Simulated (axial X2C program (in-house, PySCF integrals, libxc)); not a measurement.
## Photoelectron levels of LvH⁻ by EOM-IP-CCSD

Calculated with an axial X2C code built on PySCF integrals: two-component X2C with atomic mean-field Coulomb and Gaunt terms, Gaussian nuclei, basis Lv dyall-acv3z, H dyall-av3z with contracted cores.

R = 2.080 Å (near the PBE0 minimum at charge -1 of the determinant lowest at the starting distance; the state shown can have its own minimum elsewhere).

Hartree–Fock spinors of LvH⁻ (one of each Kramers pair; a window near the gap, which can cut inner shells):

```
  ω  occupied  ε (eV)                   character
3/2       yes  -24.55                    99% Lv d
5/2       yes  -24.47                   100% Lv d
1/2       yes  -21.45    83% Lv s, 8% H p, 5% H s
1/2       yes   -9.34    86% Lv p, 9% H s, 2% H p
1/2       yes   -3.87  49% H s, 39% Lv p, 4% Lv d
3/2       yes   -0.60            91% Lv p, 6% H p
1/2        no    3.14  61% Lv p, 32% H s, 4% Lv s
1/2        no    3.73                    98% Lv p
3/2        no    4.06                    98% Lv p
1/2        no    4.09           58% H s, 39% Lv p
1/2        no    5.07  77% Lv s, 9% Lv p, 6% Lv d
1/2        no    6.05  67% Lv d, 24% Lv p, 4% H s
```

Vertical detachment energies of LvH⁻ to the states of LvH:

```csv
Ω of LvH,vertical detachment energy (eV),above lowest (cm⁻¹),ionised spinor,one-hole weight
3/2,1.049,0,"91% Lv pπ, 6% H pπ",0.95
1/2,3.456,19415,"50% H sσ, 22% Lv pπ, 16% Lv pσ",0.88
```

Problem. How far does the lowest EOM-IP-CCSD energy lie from the Koopmans value −ε of the highest filled spinor?

Solution. 1.049 eV against 0.60 eV, a shift of 0.45 eV: relaxation of the final state lowers the energy and the loss of correlation raises it.

This point took 21 s on 1 thread of Intel(R) Xeon(R) Processor @ 2.30GHz, on a shared host.

Reference electrons by ω block (each with its −ω partner): 1/2: 31, 3/2: 18, 5/2: 8, 7/2: 2. 18 electrons of LvH⁻ correlated (inner shells frozen), 94 natural virtual spinors (a truncated set); levels can be off by some tenths of an eV. Roots sought by Ω: (1/2: 4, 3/2: 3, 5/2: 1); rows need 60 % one-particle weight and stop where some Ω has no more roots. Missing are any skipped roots, higher Ω and states of a further excitation; these come out far too high here and may in truth be low or lowest. T1 of the reference 0.015 (Lee–Taylor). Number of frozen shells: Lv 6 s, 5 p, 3 d, 2 f; H none.
